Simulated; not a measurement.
The numbers below are computed, except where a source is named.
Hs2+, configuration [Rn] 5f14 6d5 7s1 (the NIST ground configuration). Code: a radial shooting solver on a logarithmic mesh with Libxc functionals. Model: scalar-relativistic Kohn-Sham, PBE, spin-polarised, spherical densities, finite nucleus; open shells are filled with parallel spins first (spin-orbit coupling, left out, can overturn this in heavy ions); Fermi nuclear charge, rms radius 5.97 fm (estimated from 0.836 A^(1/3) + 0.57 fm).

Radial electron density D(r) = 4 pi r^2 rho(r):

```
   r/bohr * D(r) (the largest magnitude, 222, reaches the edge; | marks zero)
 0.002168 |                          *
 0.002962 |                                 *
 0.004047 |                                      *
 0.005485 |                                        *
 0.007493 |                                       *
  0.01024 |                                    *
  0.01387 |                                  *
  0.01895 |                                        *
  0.02589 |                                                  *
  0.03509 |                                                      *
  0.04794 |                                              *
  0.06549 |                                            *
  0.08876 |                                                     *
   0.1213 |                                              *
   0.1657 |                                    *
   0.2245 |                                         *
   0.3067 |                            *
    0.419 |               *
   0.5679 |               *
   0.7759 |          *
     1.06 |     *
    1.437 |  *
    1.962 |*
    2.681 *
    3.634 *
    4.964 *
    6.782 *
```

D(r) has 5 maxima, at r = 0.00585, 0.0329, 0.0954, 0.226, 0.520 bohr, and minima at 0.0131, 0.0586, 0.163, 0.436 bohr, inside which lie 1.79, 10.57, 30.22, 62.84 electrons.

Cost: the calculation behind this needed 0.47 s of wall time on one thread (processor not recorded).
